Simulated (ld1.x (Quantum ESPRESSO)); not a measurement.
# molybdenum: TM pseudisation with LDA (PZ), scalar-relativistic reference atom.

- Element: molybdenum (Mo)
- Generator: ld1.x (Quantum ESPRESSO) 7.5
- Type: norm-conserving Troullier–Martins (Kleinman–Bylander form)
- Functional: LDA (PZ)
- Relativity: scalar-relativistic
- Frozen core: [Ar] 3d10
- Valence charge: 14
- Reference configuration: 4s2 4p6 4d5 5s1 5p0
- Partial waves: 4p (bound): rc 1.42 bohr; 4d (bound): rc 2.08 bohr; 4s (bound): rc 1.50 bohr
- Local potential: the s channel
- Core correction: Bessel-smoothed model core inside 0.70 bohr

Occupied shells without a wave of their own: 5s. They enter only through the test configuration that unscreens the potential, and ld1.x also counts them in the model core charge.

All-electron outer shells of the reference configuration (LDA (PZ), scalar-relativistic, ld1.x):

| shell | level (eV) | outermost node (bohr) | outermost maximum (bohr) |
| --- | --- | --- | --- |
| 3p | -378.90 | 0.17 | 0.38 |
| 3d | -221.32 | – | 0.32 |
| 4s | -64.42 | 0.51 | 0.99 |
| 4p | -38.59 | 0.52 | 1.06 |
| 5s | -4.33 | 1.34 | 2.93 |
| 4d | -3.94 | 0.53 | 1.38 |
| 5p | -1.16 | 1.54 | 4.05 |

Calculated quality:

```json
{
 "Cutoffs needed": "70 Ry and 110 Ry (the cutoffs (Ry, on a coarse ladder) from which the occupation-weighted sum of valence levels, in a spherical-Bessel basis at the reference potential, stays within 10 and 1 mRy of its value at 400 Ry)",
 "Ghost test": "no extra level below or beside the all-electron valence levels (p, d, s, f tested) (spherical-Bessel basis up to 400 Ry, 20 bohr box)",
 "Largest excitation error": "-1964 meV (all-electron minus pseudo) for 4s2 4p6 4d2 5s0 5p0, out of 7 test configurations"
}
```

The potential misses its own reference levels by up to 0.4 eV. ld1.x takes every shell without a wave as core, so the model core holds the 5s electrons as well and exchange and correlation see them twice. This cancels in the reference configuration, but the file is broken for other ones, and its errors say nothing about a proper core correction.

Generation and tests took about 2.5 s on one core of a shared server CPU.
